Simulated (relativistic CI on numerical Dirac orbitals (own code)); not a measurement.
## Level scheme of Mc104+

Method of calculation: Dirac-Coulomb-Breit CI, separate exchange-only KLI orbitals for each configuration, a model potential for QED, unscaled Slater integrals (own radial code, finite nucleus).

CI space (outside the closed core [Ne]): 3s, 3p, 3d, 4s, 4p, 4d, 4f, 5s, 5p, 5d, 5f, 5g, 6s, 6p, 6d, 7s, 7p. Levels of other configurations are missing.

The lowest level is 3s 2S_1/2, with 100 % of that term; Hund's rules for 3s give 2S with J = 1/2, in agreement.

```tsv
No.	Configuration	Term	J	E (Ry)	%	Next component (%)	Landé g
1	3s	2S	1/2	0.00	100		1.944
2	3p	2P°	1/2	22.24	100		0.607
3	3p	2P°	3/2	286.47	100		1.296
4	3d	2D	3/2	310.10	100		0.762
5	3d	2D	5/2	356.61	100		1.165
6	4s	2S	1/2	757.91	100		1.971
7	4p	2P°	1/2	766.75	100		0.635
8	4p	2P°	3/2	874.05	100		1.313
9	4d	2D	3/2	882.96	100		0.778
10	4d	2D	5/2	903.08	100		1.181
11	4f	2F°	5/2	906.98	100		0.837
12	4f	2F°	7/2	915.84	100		1.124
13	5s	2S	1/2	1086.23	100		1.983
14	5p	2P°	1/2	1090.55	100		0.647
15	5p	2P°	3/2	1143.92	100		1.321
16	5d	2D	3/2	1148.25	100		0.786
17	5d	2D	5/2	1158.61	100		1.188
18	5f	2F°	5/2	1160.58	100		0.844
19	5f	2F°	7/2	1165.15	100		1.131
20	5g	2G	7/2	1165.40	100		0.877
21	5g	2G	9/2	1168.06	100		1.099
22	6s	2S	1/2	1256.61	100		1.989
23	6p	2P°	1/2	1259.02	100		0.653
24	6p	2P°	3/2	1289.23	100		1.325
25	6d	2D	3/2	1291.67	100		0.790
26	6d	2D	5/2	1297.67	100		1.192
27	7s	2S	1/2	1355.99	100		1.993
28	7p	2P°	1/2	1357.46	100		0.657
29	7p	2P°	3/2	1376.17	100		1.327
```

Energies count from the lowest computed level; ° marks odd parity.

The mean weight of the leading LS term, summed over parents, in these 29 levels is 100 %, and that of the leading jj configuration (from the same eigenvectors) 100 %.

At this charge energies of transitions that change n are usually good to better than 1 %, and those within a shell (Δn = 0) to a few per cent.

The calculation behind this needed 1.6 s of wall time on one thread (processor not recorded).
